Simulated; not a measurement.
Values are calculated unless marked as measured or tabulated.
Ionisation ladder of rhenium, from Re XLV to Re LXVI. Each ion is in the ground configuration listed by NIST, and IE = E(next ion) - E(this ion). Code: a radial shooting solver on a logarithmic mesh with Libxc functionals. Model: non-relativistic Kohn-Sham, TPSS, spin-polarised, spherical densities, point nucleus; open shells are filled with parallel spins first (spin-orbit coupling, left out, can overturn this in heavy ions); meta-GGA in the generalised Kohn-Sham scheme; relativity is left out, which matters for an element this heavy.

species        configuration  E (hartree)  IE, Delta-SCF (eV)  -e(HOMO) (eV)     HOMO  <r> HOMO (bohr)  IE, NIST (eV)       kind  error (eV)
Re XLV     [Ar] 3d10 4s2 4p1  -14486.8063              2170.5         2144.6    4p up            0.409           2302     theory      -131.5
Re XLVI        [Ar] 3d10 4s2  -14407.0424              2306.7         2282.0       4s            0.411           2450     theory      -143.3
Re XLVII       [Ar] 3d10 4s1  -14322.2719              2365.1         2340.2    4s up            0.409         2514.5  semi-emp.      -149.4
Re XLVIII          [Ar] 3d10  -14235.3549              4230.6         4167.4       3d            0.175           4214       exp.       +16.6
Re XLIX             [Ar] 3d9  -14079.8848              4357.4         4293.8  3d down            0.174           4335     theory       +22.4
Re L                [Ar] 3d8  -13919.7515              4485.3         4421.2  3d down            0.173           4468     theory       +17.3
Re LI               [Ar] 3d7  -13754.9210              4613.9         4549.5  3d down            0.172           4609     theory        +4.9
Re LII              [Ar] 3d6  -13585.3638              4743.1         4678.4  3d down            0.171           4745     theory        -1.9
Re LIII             [Ar] 3d5  -13411.0592              4912.8         4845.9    3d up            0.169           4877     theory       +35.8
Re LIV              [Ar] 3d4  -13230.5158              5047.4         4980.0    3d up            0.168           5099     theory       -51.6
Re LV               [Ar] 3d3  -13045.0275              5182.8         5115.0    3d up            0.166           5236     theory       -53.2
Re LVI              [Ar] 3d2  -12854.5625              5319.0         5250.8    3d up            0.165           5388     theory       -69.0
Re LVII             [Ar] 3d1  -12659.0933              5455.7         5387.3    3d up            0.164           5528     theory       -72.3
Re LVIII                [Ar]  -12458.6015              5833.1         5774.7       3p            0.190           5919     theory       -85.9
Re LIX          [Ne] 3s2 3p5  -12244.2384              5949.1         5891.4  3p down            0.189           6042     theory       -92.9
Re LX           [Ne] 3s2 3p4  -12025.6114              6062.8         6006.6  3p down            0.188           6176     theory      -113.2
Re LXI          [Ne] 3s2 3p3  -11802.8058              6217.3         6157.6    3p up            0.187           6300     theory       -82.7
Re LXII         [Ne] 3s2 3p2  -11574.3255              6335.8         6276.8    3p up            0.186           6810     theory      -474.2
Re LXIII        [Ne] 3s2 3p1  -11341.4894              6451.9         6394.5    3p up            0.185           6952     theory      -500.1
Re LXIV             [Ne] 3s2  -11104.3859              6693.1         6644.7       3s            0.196           7230     theory      -536.9
Re LXV              [Ne] 3s1  -10858.4174              6816.8         6768.1    3s up            0.195           7366     theory      -549.2
Re LXVI                 [Ne]  -10607.9043             15912.1        15754.1       2p           0.0708          16080     theory      -167.9

Reference values: NIST Atomic Spectra Database (exp. = measured, semi-emp. = semi-empirical, theory = theoretical value adopted there). The ionisation energy per charge of the ion left behind rises most, in proportion, at Re LXVI ([Ne]), from 104.87 to 241.09 eV. Relativity is left out here, which matters for elements this heavy. Open shells are spherical and high-spin; term and fine-structure splittings are not resolved.

Cost: 23 timed runs behind this needed 0.06 to 0.14 s of wall time each (median 0.1 s), on one thread (processor not recorded).
